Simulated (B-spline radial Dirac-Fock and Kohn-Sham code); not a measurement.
**Characteristic X-ray lines: At⁵¹⁺**

System: astatine as At⁵¹⁺ in the configuration [Ar] 3d10 4s2 4p4.

Method: multi-electron Dirac-Fock with separately optimised hole states, Breit and Lamb-shift corrections added in first order. Computed with an atomic code on a B-spline grid. A line energy is the difference of two single-hole energies; the list is a selection of electric-dipole transitions between resolved j subshells. Correlation and solid-state effects are left out.

```tsv
line	energy (eV)	wavelength (Å)
Kβ3	91866.4	0.13496
Kα2	78962.8	0.15702
Lγ5	16248.4	0.76305
Lβ1	13996.7	0.88581
Lβ4	13606.9	0.91118
Lη	12595.1	0.98438
M2-N1	3344.8	3.7068
```
